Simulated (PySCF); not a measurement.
## Finite-field polarisability of Ra (radium, neutral)

[Rn] 7s2, closed-shell 1S. Computed with PySCF 2.14 in aug-cc-pwCVTZ-X2C (12s11p9d5f, 125 functions), with the spin-free X2C one-electron Hamiltonian (Gaussian nucleus). Frozen: [Xe] 4f14 5d10. Energy changes in a uniform field (μhartree):

```tsv
axis	F (au)	HF	MP2	CCSD	CCSD(T)
x	0.00082	-100.900	-73.767	-88.442	-86.194
x	0.00164	-404.199	-295.300	-354.105	-345.092
```

Problem. Derive α along x at CCSD(T) from the two fields.

Solution. With ΔE = −αF²/2 − γF⁴/24, α = −(16 ΔE(F) − ΔE(2F))/(6F²) = 256.3 bohr³.

Problem. And the mean polarisability at each level?

Solution. HF 300.0, MP2 219.4, CCSD 263.0, CCSD(T) 256.3 bohr³. Reference: 246 ± 4 bohr³ (recommended; Schwerdtfeger and Nagle, table of static dipole polarizabilities (2023 update)).

Run time: the PySCF run behind this took 35 s of wall time on 2 threads of Arm Neoverse V1. The host was shared, so the time is rough. Work shared with other runs, such as the integrals, isn't counted.
